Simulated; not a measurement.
Problem. Neutral uranium: order these configurations by energy. All-electron calculation, scalar-relativistic Kohn-Sham, r2SCAN, spin-polarised, spherical densities, finite nucleus; meta-GGA in the generalised Kohn-Sham scheme; Fermi nuclear charge, rms radius of each element as measured or else 0.836 A^(1/3) + 0.57 fm. Program: a radial shooting solver on a logarithmic mesh with Libxc functionals. Open shells are filled with parallel spins first. [Rn] 5f3 6d1 7s1 7p1; [Rn] 5f3 6d1 7s2; [Rn] 5f3 6d2 7s1; [Rn] 5f3 7s2 7p1; [Rn] 5f4 6d1 7s1; [Rn] 5f4 7s1 7p1; [Rn] 5f4 7s2.

Solution. From the lowest, in eV above it: [Rn] 5f4 7s2 0.000; [Rn] 5f3 6d1 7s2 0.449; [Rn] 5f3 6d2 7s1 0.854; [Rn] 5f4 6d1 7s1 1.079; [Rn] 5f4 7s1 7p1 1.799; [Rn] 5f3 7s2 7p1 2.207; [Rn] 5f3 6d1 7s1 7p1 2.320.

Run times: 7 timed runs behind this took 0.44 to 7.3 s of wall time each (median 0.51 s), on one thread (processor not recorded).
